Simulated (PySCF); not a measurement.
Predicted microwave data (PBE0-D3(BJ)/def2-SVP geometry optimisation, gas phase in PySCF 2.14.0) for one isomer of C5H10O3:

| Quantity | Value |
| --- | --- |
| Rotational constants | A = 6273, B = 917.4, C = 854.2 MHz |
| Dipole components | \|μa\| = 1.74 D, \|μb\| = 1.13 D, \|μc\| = 1.34 D |
| Inertial defect | -39.86 u·Å² |
| κ | -0.98 |

Question: Which candidate fits, each taken in the one conformer that was computed?
A. `[CH3:1][CH2:2][O:3][CH2:4][CH2:5][C:6](=[O:7])[OH:8]` with C1–C2–O3–C4 73°, C2–O3–C4–C5 175°, O3–C4–C5–C6 179°, C4–C5–C6–O7 -4°, C5–C6–O8–H 179° (3-ethoxypropionic acid)
B. `[CH3:1][O:2][C:3](=[O:4])[C@H:5]([CH3:6])[O:7][CH3:8]` with C1–O2–C3–O4 -1°, O2–C3–C5–C6 -64°, C3–C5–O7–C8 -72° (methyl 2-methoxypropionate)
C. `[CH3:1][O:2][CH2:3][CH2:4][O:5][C:6]([CH3:7])=[O:8]` with C1–O2–C3–C4 84°, O2–C3–C4–O5 -175°, C3–C4–O5–C6 -84°, C4–O5–C6–C7 -177° (2-methoxyethyl acetate)
D. `[CH3:1][CH2:2][O:3][C:4](=[O:5])[CH2:6][O:7][CH3:8]` with C1–C2–O3–C4 -179°, C2–O3–C4–O5 0°, O3–C4–C6–O7 -179°, C4–C6–O7–C8 -73°

Answer: D. It is CCOC(=O)COC, a near-prolate asymmetric top, point group C1. The candidates at the same level (rigid rotor, commonest isotopes):

| SMILES | A (MHz) | B (MHz) | C (MHz) | μa (D) | μb (D) | μc (D) | Δ (u·Å²) | point group | rotor |
| --- | --- | --- | --- | --- | --- | --- | --- | --- | --- |
| COCCOC(C)=O | 6338 | 869.6 | 817.3 | 0.05 | 2.86 | 0.29 | -42.53 | C1 | near-prolate asymmetric top |
| CCOC(=O)COC | 6273 | 917.4 | 854.2 | 1.74 | 1.13 | 1.34 | -39.86 | C1 | near-prolate asymmetric top |
| COC(=O)[C@H](C)OC | 3403 | 1424 | 1124 | 1.36 | 0.75 | 1.72 | -53.65 | C1 | asymmetric top |
| CCOCCC(=O)O | 5986 | 786.8 | 729.1 | 0.07 | 0.35 | 0.02 | -33.56 | C1 | near-prolate asymmetric top |

`CCOCCC(=O)O` has C 15 % too low; `COCCOC(C)=O` has B 5 % too low; `COC(=O)[C@H](C)OC` has B 55 % too high. No structure here is proved a minimum.

Cost: 4 timed runs behind this (PBE0-D3(BJ)/def2-SVP geometry optimisation; inputs of 18 atoms) took 73 s to 2.6 min of wall time each, on one thread of various Arm Neoverse and Intel Xeon processors. The hosts were shared with other jobs, which can slow a run.
